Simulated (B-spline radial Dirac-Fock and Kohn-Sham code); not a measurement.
## Magnetic form factor of the 5f shell of Lr²¹⁺

System: Lr²¹⁺ in the configuration [Xe] 4f14 5d10 5f2 6s2.

Method: relativistic Hartree-Fock (Dirac-Fock) wave functions, averaged over the configuration. Computed with an atomic code on a B-spline grid. ⟨j_K⟩ is the integral of the 5f radial density with the spherical Bessel function j_K(4πsr), s = sin θ/λ.

Hund's rules give S = 1, L = 5, J = 4 for 5f2, so g = 0.800, and the dipole approximation is F = ⟨j0⟩ + C₂⟨j2⟩ with C₂ = (2 − g)/g = 1.500.

```
s (Å⁻¹)     ⟨j0⟩     ⟨j2⟩    ⟨j4⟩    ⟨j6⟩  F (dipole)
      0   1.0000   0.0000  0.0000  0.0000      1.0000
   0.05   0.9887   0.0045  0.0000  0.0000      0.9954
    0.1   0.9553   0.0177  0.0001  0.0000      0.9819
   0.15   0.9019   0.0385  0.0006  0.0000      0.9596
    0.2   0.8315   0.0651  0.0017  0.0000      0.9291
   0.25   0.7481   0.0953  0.0039  0.0001      0.8911
    0.3   0.6560   0.1269  0.0076  0.0003      0.8464
   0.35   0.5597   0.1575  0.0130  0.0006      0.7960
    0.4   0.4635   0.1851  0.0203  0.0013      0.7411
   0.45   0.3713   0.2078  0.0294  0.0023      0.6830
    0.5   0.2861   0.2246  0.0401  0.0039      0.6229
    0.6   0.1450   0.2380  0.0646  0.0092      0.5020
    0.7   0.0489   0.2259  0.0895  0.0176      0.3877
    0.8  -0.0047   0.1947  0.1104  0.0289      0.2872
    0.9  -0.0249   0.1530  0.1239  0.0419      0.2047
      1  -0.0229   0.1095  0.1284  0.0551      0.1413
    1.1  -0.0091   0.0701  0.1243  0.0669      0.0960
    1.2   0.0084   0.0385  0.1133  0.0758      0.0662
    1.4   0.0369   0.0018  0.0801  0.0826      0.0396
    1.6   0.0472  -0.0068  0.0457  0.0756      0.0369
```

Radial moments of the shell: ⟨r²⟩ = 0.6190, ⟨r⁴⟩ = 0.5646, ⟨r⁶⟩ = 0.6971 in powers of bohr.
